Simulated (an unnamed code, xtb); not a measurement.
One start relaxed at several levels (xtb for GFN2-xTB, else the unnamed code in def2-TZVPD; the unnamed code runs restricted): [TiH(OH)4]−, start shape: square pyramidal, O at the apex, trans H/O, O/O.

```xyz
10

Ti     0.2526    -0.0559    -0.1567
O      0.9876     1.5023     1.4833
H      1.1607     1.1239     2.3597
O     -0.0231     1.3318    -2.0688
H      0.1855     2.2687    -1.9289
O     -2.1096     0.0210     0.1116
H     -2.6089    -0.5605    -0.4829
O      0.2225    -2.0916     1.0734
H     -0.0580    -2.8712     0.5691
H      1.9907    -0.6685    -0.9600
```
Charge -1, spin multiplicity 1.

Bonds are judged by distance (1.2 times the sum of covalent radii, 1.32 for bridging hydrogen, 1.5 where pieces are held stiffly; atoms across a flat four-ring of two O, N, S or halogen bridges, and doubly bridged s-block atoms, are not joined).

| level | first stationary point | lowering from it (kcal/mol) | final structure | point group | O–Ti bonds (Å) | O–H bonds (Å) | Ti–H bonds (Å) | lowest mode (cm⁻¹) | rough cost (core-s, shared machine) |
|---|---|---|---|---|---|---|---|---|---|
| GFN2-xTB | minimum | 0.0 | same bonds, square pyramidal, H at the apex, trans O/O, O/O | C4 | 1.857 | 0.964 | 1.649 | 33 | - |
| B3LYP (VWN5)-D3(BJ) | minimum | 0.0 | same bonds, distorted trigonal bipyramidal, trans O/O | C2 | 1.889 to 1.913 | 0.959 to 0.964 | 1.777 | 144 | 1000 |

B3LYP (VWN5)-D3(BJ): Another start of this set ends 0.16 kcal/mol lower at this level (distorted trigonal bipyramidal, trans O/O; that end against this one: another conformation or arrangement; Cs).
